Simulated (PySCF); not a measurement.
# NQR parameters of (H2In-mu-NCS)2

Geometry (Å), atoms numbered from 1 in this order:
```xyz
12

In    0.542    0.944   -1.365
H    -0.684    2.032   -1.848
H     2.129    0.500   -1.818
N     0.551    1.002    0.906
C     0.989    1.829    1.675
S     1.555    2.903    2.676
In   -0.517   -0.957    1.366
H     0.710   -2.043    1.850
H    -2.102   -0.506    1.817
N    -0.523   -1.014   -0.906
C    -0.975   -1.846   -1.660
S    -1.559   -2.928   -2.643
```

Method: field gradients with picture change at PBE0/pcSseg-1 (x2c-TZVPall-2c with s functions decontracted on In), 2c X2C, spin–orbit coupling included (SNSO), gas phase, finite nuclei, structure from PBE0-D3(BJ)/def2-SVP; PySCF integrals, density fitting.

Quadrupole moments (barn): 115In 0.77, 33S -0.0678, 14N 0.02044.

(1) Give Vzz, the asymmetry η and eQq/h.

(2) What do the heavy atoms' gradients become without picture change?

## Answers

(1) 
| nucleus | atoms | Vzz (au) | η | eQq/h (MHz) |
| --- | --- | --- | --- | --- |
| 115In | In1/In7 | -5.185 | 0.45 | -938.0 |
| 33S | S6/S12 | 1.817 | 0.41 | -29.0 |
| 14N | N4/N10 | 0.114 | 0.95 | 0.55 |

(2) 
```tsv
atoms	with picture change	without
In1/In7	-5.185	-5.734
```

Vzz in au. Without picture change the untransformed operator acts on decoupled orbitals, whose amplitude near the nucleus is too large.

The PySCF run behind this (12 atoms in its input) took 14 min on one thread of Arm Neoverse V1, with a peak memory of 2.4 GiB. The host was shared, so the time is rough.
